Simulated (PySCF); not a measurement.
The vertical singlet excitations below were computed for one of the candidates. Method used: TDDFT PBE0/def2-SVPD, vertical, gas phase, core orbitals frozen in the response (PySCF). Geometries: PBE0-D3(BJ)/def2-SVP, one conformer each.

```
state  λ (nm)       f
   S1   342.6  0.0004
   S2   208.8   0.273
   S3   191.7  0.0003
   S4   183.5   0.024
   S5   182.7  0.0082
   S6   179.4  0.0002
   S7   172.9  0.0033
   S8   168.6  0.0007
   S9   163.5  0.0040
  S10   163.4   0.052
```

Triplets computed (Tamm–Dancoff): 3.15, 3.53, 5.78, 6.22 eV.

Orbital energies (eV): HOMO-3 -9.52, HOMO-2 -9.44, HOMO-1 -8.14, HOMO -7.22, LUMO -1.69, LUMO+1 0.56, LUMO+2 1.30.

**Question.** Which candidate is it? All have the formula C7H12O.
A. `C=CC(=O)C(C)(C)C`
B. `C1(=C)[C@](C)(OC)CC1`
C. `C1C[C@@H](OC)C=CC1`

**Answer.** A. Its S1, at 3.62 eV, is the lowest among the candidates; the nearest of the others has S1 at 5.90 eV. S1 is HOMO→LUMO (97%). Löwdin shares by element: HOMO oxygen 56%, carbon 32% or more; LUMO carbon 65% or more, oxygen 19% (atoms not listed hold the other 16%). At the same level the other candidates give, for their lowest levels:
- `CO[C@H]1C=CCCC1`: 197 nm (f 0.053); 187 nm (f 0.002); 177 nm (f 0.022); 175 nm (f 0.173); 170 nm (f 0.022); T1 4.23 eV; HOMO -6.92, LUMO 0.32 eV
- `C=C1CC[C@@]1(C)OC`: 210 nm (f 0.001); 180 nm (f 0.222); 178 nm (f 0.044); 176 nm (f 0.021); 175 nm (f 0.028); T1 4.21 eV; HOMO -7.28, LUMO -0.01 eV

Conformer computed: `[CH2:1]=[CH:2][C:3](=[O:4])[C:5]([CH3:6])([CH3:7])[CH3:8]`: C1–C2–C3–O4 -1°, C2–C3–C5–C6 61°.

Run times: 3 timed runs behind this (TDDFT PBE0/def2-SVPD; inputs of 20 atoms) took 3.9 to 5.8 min of wall time each, on one thread (processor not recorded).
